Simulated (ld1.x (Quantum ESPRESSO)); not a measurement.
## Building the TM potential for Nd (Z = 60) (revPBE, non-relativistic).

Input for ld1.x (Quantum ESPRESSO) 7.5:

```
&input
   title='Nd', zed=60., rel=0, dft='REVPBE', iswitch=3,
   config='[Xe] 4f3 5d1 6s2 6p0',
   nld=3, rlderiv=3.25, eminld=-5.0, emaxld=5.0, deld=0.02
 /
 &inputp
   pseudotype=2, tm=.true., lloc=2,
   nlcc=.false.,
   file_pseudopw='Nd.UPF', file_wfcaegen='ae.wfc', file_wfcncgen='nc.wfc', file_beta='beta', file_chi='chi'
 /
3
5S  1  0   2.00   0.00  1.65  1.65  0.0
5P  2  1   6.00   0.00  1.75  1.75  0.0
5D  3  2   1.00   0.00  3.00  3.00  0.0
 &test
   configts(1)='5s2 5p6 5d1 6s2 6p0'
 /
```

Command:

```bash
ld1.x < Nd.in > Nd.out
```

Resulting log (shortened: banner, matrices, multipoles, cross overlaps and the repeated all-electron block are left out):

```
Program LD1 v.7.5
     --------------------------- All-electron run ----------------------------

     Nd

     atomic number is 60.00
     dft =REVPBE   lsd =0 sic =0 latt =0  beta=0.20 tr2=1.0E-14
     Exchange-correlation= REVPBE
                           (   1   4   4   4   0   0   0)
     mesh =1257 r(mesh) = 100.04854 a.u. xmin = -7.00 dx = 0.01250
     1 Ry =  13.60569312 eV

     n l     nl                  e(Ry)          e(Ha)          e(eV)
     1 0     1S 1( 2.00)     -3022.8174     -1511.4087    -41127.5262
     2 0     2S 1( 2.00)      -474.1517      -237.0758     -6451.1619
     2 1     2P 1( 6.00)      -449.3803      -224.6901     -6114.1301
     3 0     3S 1( 2.00)      -103.0553       -51.5276     -1402.1386
     3 1     3P 1( 6.00)       -92.2460       -46.1230     -1255.0702
     4 0     4S 1( 2.00)       -20.6354       -10.3177      -280.7586
     4 1     4P 1( 6.00)       -16.5318        -8.2659      -224.9261
     3 2     3D 1(10.00)       -72.1264       -36.0632      -981.3300
     5 0     5S 1( 2.00)        -2.8997        -1.4499       -39.4530
     5 1     5P 1( 6.00)        -1.7868        -0.8934       -24.3108
     4 2     4D 1(10.00)        -9.2965        -4.6483      -126.4859
     4 3     4F 1( 3.00)        -0.7822        -0.3911       -10.6430
     5 2     5D 1( 1.00)        -0.2624        -0.1312        -3.5707
     6 0     6S 1( 2.00)        -0.2623        -0.1312        -3.5689
     6 1     6P 1( 0.00)        -0.1052        -0.0526        -1.4307

     final scf error:  7.3E-15 reached in  39 iterations

     Etot =  -18572.940898 Ry,   -9286.470449 Ha, -252697.734245 eV

     Ekin =   18567.016520 Ry,    9283.508260 Ha,  252617.128987 eV
     Encl =  -43991.434914 Ry,  -21995.717457 Ha, -598533.963482 eV
     Eh   =    7279.994266 Ry,    3639.997133 Ha,   99049.367926 eV
     Exc  =    -428.516770 Ry,    -214.258385 Ha,   -5830.267676 eV

     normalization and overlap integrals

     s(1S/1S) =  1.000000  <r> =   0.0253  <r2> =    0.0009  r(max) =   0.0167
     s(2S/2S) =  1.000000  <r> =   0.1081  <r2> =    0.0137  r(max) =   0.0924
     s(2P/2P) =  1.000000  <r> =   0.0918  <r2> =    0.0102  r(max) =   0.0719
     s(3S/3S) =  1.000000  <r> =   0.2815  <r2> =    0.0903  r(max) =   0.2575
     s(3P/3P) =  1.000000  <r> =   0.2714  <r2> =    0.0852  r(max) =   0.2449
     s(4S/4S) =  1.000000  <r> =   0.6381  <r2> =    0.4588  r(max) =   0.5949
     s(4P/4P) =  1.000000  <r> =   0.6557  <r2> =    0.4883  r(max) =   0.6024
     s(3D/3D) =  1.000000  <r> =   0.2425  <r2> =    0.0691  r(max) =   0.1980
     s(5S/5S) =  1.000000  <r> =   1.5267  <r2> =    2.6166  r(max) =   1.3746
     s(5P/5P) =  1.000000  <r> =   1.7127  <r2> =    3.3230  r(max) =   1.5003
     s(4D/4D) =  1.000000  <r> =   0.7014  <r2> =    0.5698  r(max) =   0.6176
     s(4F/4F) =  1.000000  <r> =   0.9436  <r2> =    1.1504  r(max) =   0.6333
     s(5D/5D) =  1.000000  <r> =   2.7468  <r2> =    9.1436  r(max) =   2.0252
     s(6S/6S) =  1.000000  <r> =   4.4559  <r2> =   22.4782  r(max) =   3.8311
     s(6P/6P) =  1.000000  <r> =   5.8783  <r2> =   39.7353  r(max) =   4.7978

     ------------------------ End of All-electron run ------------------------

     --------------------- Generating NC pseudopotential ---------------------

      Generating local pot.: lloc=2, matching radius rcloc =   3.0000

      Wfc   5S  rcut= 1.658  Using Troullier-Martins method

      Wfc   5P  rcut= 1.743  Using Troullier-Martins method

     ------------------- End of pseudopotential generation -------------------

     Computing logarithmic derivative in   3.23628

       Warning: n=3, l=1 expected 1 nodes, found 2
       Setting wfc to zero for this iteration
       (This warning will only be printed once per wavefunction)

     Computing logarithmic derivative in   3.23628
     Computing the partial wave expansion
     R is outside the sphere for l=    0 j= 0.00
     R is outside the sphere for l=    1 j= 0.00
       no projector for channel:   2

     ---------------------- Testing the pseudopotential ----------------------

     Nd

     atomic number is 60.00   valence charge is 11.00
     dft =REVPBE   lsd =0 sic =0 latt =0  beta=0.20 tr2=1.0E-14
     mesh =1257 r(mesh) = 100.04854 xmin = -7.00 dx = 0.01250

     n l     nl             e AE (Ry)        e PS (Ry)    De AE-PS (Ry)
     1 0     5S   1( 2.00)       -2.89974       -2.89974        0.00000
     2 1     5P   1( 6.00)       -1.78681       -1.78681        0.00000
     3 2     5D   1( 1.00)       -0.26244       -0.26244       -0.00000
     2 0     6S   1( 2.00)       -0.26231       -0.25286       -0.00944  !
     3 1     6P   1( 0.00)       -0.10516       -0.10516        0.00000

     eps = 6.5E-15  iter = 38

     Etot =  -18572.940898 Ry,   -9286.470449 Ha, -252697.734245 eV
     Etotps =   -65.566126 Ry,     -32.783063 Ha,    -892.072587 eV

     Ekin =      16.969976 Ry,       8.484988 Ha,     230.888291 eV
     Encl =    -124.186593 Ry,     -62.093296 Ha,   -1689.644672 eV
     Ehrt =      50.755022 Ry,      25.377511 Ha,     690.557259 eV
     Ecxc =      -8.545406 Ry,      -4.272703 Ha,    -116.266175 eV
     Epseu=      -0.559126 Ry,      -0.279563 Ha,      -7.607290 eV

     ---------------------- End of pseudopotential test ----------------------
```

Note: ghost states, extra bound levels that the all-electron valence spectrum of the same l lacks: s at -2193.1 eV, p at -58.6 eV. A true bound ghost makes a file unfit for plane-wave use.

Generation and configuration tests took about 2 s on one core of a shared server CPU.

Transferability test of the new file with ld1.x, input:

```
&input
   title='Nd', zed=60., rel=0, dft='REVPBE', iswitch=2,
   config='[Xe] 4f3 5d1 6s2 6p0'
 /
 &test
   file_pseudo='Nd.UPF', nconf=8,
   configts(1)='5s2 5p6 5d1 6s2 6p0',
   configts(2)='5s2 5p6 5d1 6s1 6p0',
   configts(3)='5s2 5p6 5d1 6s0 6p0',
   configts(4)='5s2 5p6 5d0 6s0 6p0',
   configts(5)='5s2 5p6 5d1.5 6s1.5 6p0',
   configts(6)='5s2 5p6 5d1 6s0 6p1',
   configts(7)='5s2 5p6 5d1 6s0 6p2',
   configts(8)='5s2 5p6 5d2 6s1 6p0'
 /
```

```bash
ld1.x < Nd.test.in > Nd.test.out
```

Pseudopotential blocks of its output, shortened (energy terms left out; the distinct warnings before each block abridged to one line each):

```
     Warning: n=3, l=1 expected 1 nodes, found 2
     ---------------------- Testing the pseudopotential ----------------------

     n l     nl             e AE (Ry)        e PS (Ry)    De AE-PS (Ry)
     1 0     5S   1( 2.00)       -2.89974       -2.89974        0.00000
     2 1     5P   1( 6.00)       -1.78681       -1.78681        0.00000
     3 2     5D   1( 1.00)       -0.26244       -0.26244       -0.00000
     2 0     6S   1( 2.00)       -0.26231       -0.25286       -0.00944  !
     3 1     6P   1( 0.00)       -0.10516       -0.10516        0.00000

     eps = 4.5E-15  iter = 38

     Etot =  -18572.940902 Ry,   -9286.470451 Ha, -252697.734300 eV
     Etotps =   -65.566126 Ry,     -32.783063 Ha,    -892.072587 eV

     ---------------------- End of pseudopotential test ----------------------

          ---------------------- Testing the pseudopotential ----------------------

     n l     nl             e AE (Ry)        e PS (Ry)    De AE-PS (Ry)
     1 0     5S   1( 2.00)       -3.32896       -3.32124       -0.00771  !
     2 1     5P   1( 6.00)       -2.21536       -2.20785       -0.00751  !
     3 2     5D   1( 1.00)       -0.66792       -0.66194       -0.00597  !
     2 0     6S   1( 1.00)       -0.60014       -0.58360       -0.01653  !
     3 1     6P   1( 0.00)       -0.40335       -0.40335        0.00000

     eps = 5.1E-15  iter = 21

     Etot =  -18572.512608 Ry,   -9286.256304 Ha, -252691.907070 eV
     Etotps =   -65.150569 Ry,     -32.575284 Ha,    -886.418643 eV
     dEtot_ae =       0.428293 Ry
     dEtot_ps =       0.415557 Ry,   Delta E=       0.012736 Ry

     ---------------------- End of pseudopotential test ----------------------

          ---------------------- Testing the pseudopotential ----------------------

     n l     nl             e AE (Ry)        e PS (Ry)    De AE-PS (Ry)
     1 0     5S   1( 2.00)       -3.83086       -3.81368       -0.01718  !
     2 1     5P   1( 6.00)       -2.71391       -2.69715       -0.01676  !
     3 2     5D   1( 1.00)       -1.13396       -1.11990       -0.01406  !
     2 0     6S   1( 0.00)       -0.98374       -0.95651       -0.02723  !
     3 1     6P   1( 0.00)       -0.74783       -0.74783        0.00000

     eps = 6.4E-15  iter = 19

     Etot =  -18571.726573 Ry,   -9285.863287 Ha, -252681.212521 eV
     Etotps =   -64.386325 Ry,     -32.193162 Ha,    -876.020577 eV
     dEtot_ae =       1.214328 Ry
     dEtot_ps =       1.179801 Ry,   Delta E=       0.034527 Ry

     ---------------------- End of pseudopotential test ----------------------

          Warning: n=2, l=0 expected 1 nodes, found 2
     ---------------------- Testing the pseudopotential ----------------------

     n l     nl             e AE (Ry)        e PS (Ry)    De AE-PS (Ry)
     1 0     5S   1( 2.00)       -4.61487       -4.61380       -0.00107
     2 1     5P   1( 6.00)       -3.47806       -3.47409       -0.00397
     3 2     5D   1( 0.00)       -1.81569       -1.80721       -0.00847  !
     2 0     6S   1( 0.00)       -1.50344       -1.50344        0.00000
     3 1     6P   1( 0.00)       -1.20822       -1.20822        0.00000

     eps = 1.3E-15  iter = 14

     Etot =  -18570.257736 Ry,   -9285.128868 Ha, -252661.227977 eV
     Etotps =   -62.929400 Ry,     -31.464700 Ha,    -856.198100 eV
     dEtot_ae =       2.683165 Ry
     dEtot_ps =       2.636726 Ry,   Delta E=       0.046439 Ry

     ---------------------- End of pseudopotential test ----------------------

          ---------------------- Testing the pseudopotential ----------------------

     n l     nl             e AE (Ry)        e PS (Ry)    De AE-PS (Ry)
     1 0     5S   1( 2.00)       -2.82193       -2.81509       -0.00685  !
     2 1     5P   1( 6.00)       -1.71396       -1.70804       -0.00592  !
     3 2     5D   1( 1.50)       -0.21283       -0.21002       -0.00281
     2 0     6S   1( 1.50)       -0.23624       -0.22664       -0.00960  !
     3 1     6P   1( 0.00)       -0.08982       -0.08982        0.00000

     eps = 7.7E-15  iter = 20

     Etot =  -18572.934963 Ry,   -9286.467482 Ha, -252697.653504 eV
     Etotps =   -65.564206 Ry,     -32.782103 Ha,    -892.046471 eV
     dEtot_ae =       0.005938 Ry
     dEtot_ps =       0.001920 Ry,   Delta E=       0.004019 Ry

     ---------------------- End of pseudopotential test ----------------------

          BEWARE! Errors in PS-KS equations
     Warning: n=1, l=0 expected 0 nodes, found 1
     Warning: n=2, l=1 expected 0 nodes, found 1
     ---------------------- Testing the pseudopotential ----------------------

     n l     nl             e AE (Ry)        e PS (Ry)    De AE-PS (Ry)
     1 0     5S   1( 2.00)       -3.40008       -3.81368        0.41360  !
     2 1     5P   1( 6.00)       -2.28495       -2.69715        0.41220  !
     3 2     5D   1( 1.00)       -0.72408       -1.11990        0.39582  !
     2 0     6S   1( 0.00)       -0.63765       -0.82895        0.19130  !
     3 1     6P   1( 1.00)       -0.44010       -0.44010        0.00000

     eps = 7.8E-15  iter = 21

     Etot =  -18572.315021 Ry,   -9286.157511 Ha, -252689.218761 eV
     Etotps =   -64.826419 Ry,     -32.413210 Ha,    -882.008369 eV
     dEtot_ae =       0.625881 Ry
     dEtot_ps =       0.739706 Ry,   Delta E=      -0.113826 Ry

     ---------------------- End of pseudopotential test ----------------------

          BEWARE! Errors in PS-KS equations
     ---------------------- Testing the pseudopotential ----------------------

     n l     nl             e AE (Ry)        e PS (Ry)    De AE-PS (Ry)
     1 0     5S   1( 2.00)       -3.04560       -4.21874        1.17314  !
     2 1     5P   1( 6.00)       -1.93066       -3.08233        1.15167  !
     3 2     5D   1( 1.00)       -0.37870       -0.57546        0.19677  !
     2 0     6S   1( 0.00)       -0.33418       -0.33418        0.00000
     3 1     6P   1( 2.00)       -0.16834       -0.16834        0.00000

     eps = 3.1E-15  iter = 52

     Etot =  -18572.616754 Ry,   -9286.308377 Ha, -252693.324048 eV
     Etotps =   -63.959129 Ry,     -31.979564 Ha,    -870.208280 eV
     dEtot_ae =       0.324148 Ry
     dEtot_ps =       1.606997 Ry,   Delta E=      -1.282849 Ry

     ---------------------- End of pseudopotential test ----------------------

          ---------------------- Testing the pseudopotential ----------------------

     n l     nl             e AE (Ry)        e PS (Ry)    De AE-PS (Ry)
     1 0     5S   1( 2.00)       -2.75093       -2.73909       -0.01185  !
     2 1     5P   1( 6.00)       -1.64721       -1.63697       -0.01024  !
     3 2     5D   1( 2.00)       -0.16778       -0.16313       -0.00465
     2 0     6S   1( 1.00)       -0.21162       -0.20199       -0.00963  !
     3 1     6P   1( 0.00)       -0.07559       -0.07559        0.00000

     eps = 9.8E-15  iter = 20

     Etot =  -18572.918014 Ry,   -9286.459007 Ha, -252697.422903 eV
     Etotps =   -65.550169 Ry,     -32.775085 Ha,    -891.855486 eV
     dEtot_ae =       0.022887 Ry
     dEtot_ps =       0.015957 Ry,   Delta E=       0.006931 Ry

     ---------------------- End of pseudopotential test ----------------------
```
